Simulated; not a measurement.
Reaction (ligand exchange at a B–C bond): `B[CH2][Zn][NH2]` + `[SiH3]N[SiH2]Cl` → `BN([SiH3])[SiH2]Cl` + `[CH3][Zn][NH2]`

Calculated with an electronic-structure code (gas phase, PBE0-D4/def2-TZVP geometries, no zero-point term in ΔE). CCSD(T)/CBS is the MP2 limit (def2-TZVPP, def2-QZVPP) plus CCSD(T) − MP2 in def2-TZVPP, frozen cores. Functionals use def2-TZVPP. B3LYP here is the variant with VWN-RPA as its local correlation; programs differ in this. Scalar relativity is left out up to krypton. Each species was taken in one conformer, which may not be the lowest.

`B[CH2][Zn][NH2]`:

Cartesian coordinates in Å:
```
B -0.478 -1.615 0.517
C 0.552 -1.259 -0.512
Zn 0.181 0.667 -0.197
N 0.047 2.476 -0.113
H -1.636 -1.731 0.214
H -0.183 -1.691 1.681
H 1.617 -1.344 -0.286
H 0.339 -1.380 -1.576
H 0.354 2.953 0.722
H -0.793 2.924 -0.449
```

`[SiH3]N[SiH2]Cl`:

```xyz
10

Si    0.915   -0.882    0.931
N     0.213    0.566    0.286
Si   -1.055    0.689   -0.853
Cl   -0.409    0.543   -2.809
H     0.006   -1.995    0.562
H     2.271   -1.145    0.381
H     1.034   -0.788    2.410
H     0.718    1.423    0.466
H    -1.997   -0.429   -0.640
H    -1.696    2.017   -0.734
```

`BN([SiH3])[SiH2]Cl`:

Cartesian coordinates in Å:
```
B 1.098 -0.980 -0.816
N 0.214 -0.110 -0.142
Si -1.320 0.265 -0.924
Si 0.602 0.523 1.426
Cl -0.651 -0.291 2.837
H 2.138 -1.295 -0.313
H 0.792 -1.397 -1.900
H -2.015 1.274 -0.086
H -2.155 -0.955 -1.029
H -1.066 0.817 -2.275
H 0.371 1.984 1.456
H 1.991 0.163 1.766
```

`[CH3][Zn][NH2]`:

```xyz
8

C    -0.707   -1.420   -0.366
Zn    0.149    0.247    0.085
N     1.042    1.756    0.577
H    -0.081   -2.003   -1.046
H    -1.669   -1.251   -0.853
H    -0.879   -2.023    0.529
H     0.591    2.416    1.194
H     1.553    2.276   -0.121
```

```json
{"level": "B2PLYP", "ΔE (kJ/mol)": "-70.0"}
{"level": "B3LYP", "ΔE (kJ/mol)": "-68.1"}
{"level": "CAM-B3LYP", "ΔE (kJ/mol)": "-71.4"}
{"level": "MP2/def2-QZVPP", "ΔE (kJ/mol)": "-72.1"}
```

(1) What does CCSD(T)/CBS give? (Best estimate.)

Largest T1 diagnostic among the species: 0.014.

## Answers

(1) Computed: -71.2 kJ/mol. The listed levels differ from it by 1.2, 3.1, -0.2, -0.9 kJ/mol.

Leaving LDA and LC-ωPBE aside and taking each functional with its dispersion term where it has one, the values, not all of them listed here, spread over 10.1 kJ/mol, from CAM-B3LYP-D4 to B97M-V. LDA lies −4.2 kJ/mol from PBE without D4. The D4 term adds −5.1 kJ/mol with B3LYP and −2.8 kJ/mol with PBE0; it sums over pairs of atoms, weighted by their polarisabilities, and B3LYP, whose exchange is more repulsive, gets the larger term. At CCSD(T), def2-SVP lies −5.5 kJ/mol from the extrapolated value and def2-TZVPP +1.5 kJ/mol.

CCSD(T)/CBS has its own doubt, a few kJ/mol, so smaller differences from it don't rank the levels.

Wall-clock times of runs on species here (8 to 12 atoms): LC-wPBE/def2-TZVPP single point (3 runs), 1.2 to 3 s each on 4 threads; CAM-B3LYP-D4/def2-TZVPP single point (4 runs), 1.6 to 4.2 s each on 2 to 4 threads; B3LYP-D4/def2-TZVPP single point (4 runs), 2 to 6 s each on 2 to 4 threads; B97M-V/def2-TZVPP single point (4 runs), 4.4 to 10 s each on 2 to 4 threads; PBE0-D4/def2-TZVP relaxation (4 runs), 10 s to 2.1 min each on 2 to 4 threads; PBE0-D4/def2-TZVP vibrational analysis (4 runs), 43 s to 2.8 min each on 2 to 4 threads. They ran on Arm Neoverse V1 or Arm Neoverse V2 (where recorded). Some hosts were shared with other jobs. The program was a development build.
